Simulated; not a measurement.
Rn16+, configuration [Xe] 4f14 5d2.

All-electron calculation, scalar-relativistic Kohn-Sham, BLYP, spin-polarised, spherical densities, finite nucleus; open shells are filled with parallel spins first (spin-orbit coupling, left out, can overturn this in heavy ions); Fermi nuclear charge, rms radius 5.6915 fm. Program: a radial shooting solver on a logarithmic mesh with Libxc functionals.

Energy parts (eV):
part                       energy
total                  -638509.03
kinetic                 731992.15
electron-nucleus      -1578868.76
Hartree                 219483.12
exchange-correlation    -11115.54

Orbitals (lengths in bohr, moments of r in powers of bohr; <r^-3> diverges for s and p1/2; r(max) is where P^2 peaks):
| orbital | occ. | eigenvalue (eV) | r(max) | <r^-3> |
|---|---|---|---|---|
| 1s up | 1 | -98889.92 | 0.009128 | - |
| 1s down | 1 | -98889.92 | 0.009128 | - |
| 2s up | 1 | -18278.58 | 0.05342 | - |
| 2s down | 1 | -18278.17 | 0.05342 | - |
| 2p up | 3 | -15557.02 | 0.04490 | 35860 |
| 2p down | 3 | -15556.67 | 0.04490 | 35860 |
| 3s up | 1 | -4725.392 | 0.1507 | - |
| 3s down | 1 | -4725.219 | 0.1507 | - |
| 3p up | 3 | -3955.318 | 0.1519 | 8480 |
| 3p down | 3 | -3955.129 | 0.1519 | 8480 |
| 3d up | 5 | -3216.465 | 0.1238 | 997.0 |
| 3d down | 5 | -3216.157 | 0.1238 | 996.9 |
| 4s up | 1 | -1366.871 | 0.3371 | - |
| 4s down | 1 | -1366.475 | 0.3371 | - |
| 4p up | 3 | -1113.947 | 0.3571 | 2156 |
| 4p down | 3 | -1113.566 | 0.3571 | 2156 |
| 4d up | 5 | -835.8304 | 0.3612 | 228.0 |
| 4d down | 5 | -835.3757 | 0.3612 | 228.0 |
| 4f up | 7 | -532.5775 | 0.3188 | 49.09 |
| 4f down | 7 | -532.0453 | 0.3188 | 49.16 |
| 5s up | 1 | -501.9506 | 0.7072 | - |
| 5s down | 1 | -499.5627 | 0.7057 | - |
| 5p up | 3 | -421.8408 | 0.7759 | 527.3 |
| 5p down | 3 | -419.0798 | 0.7742 | 531.2 |
| 5d up | 2 | -328.5233 | 0.8661 | 50.38 |
| 5d down | 0 | -325.5775 | 0.8645 | 50.54 |

The highest occupied level is 5d up at -328.52 eV. Spin moment in Bohr magnetons: 2. The density falls to 0.001 e/bohr^3 at r = 1.95 bohr. For comparison, the ionisation energy in NIST's Atomic Spectra Database is 342 eV (theoretical). In exact Kohn-Sham theory the highest level is minus the ionisation energy, but local and semilocal functionals leave it too shallow, through self-interaction and a potential that decays too fast; potentials with the right tail come closer.

Cost: the calculation behind this took 0.26 s on one thread (processor not recorded).
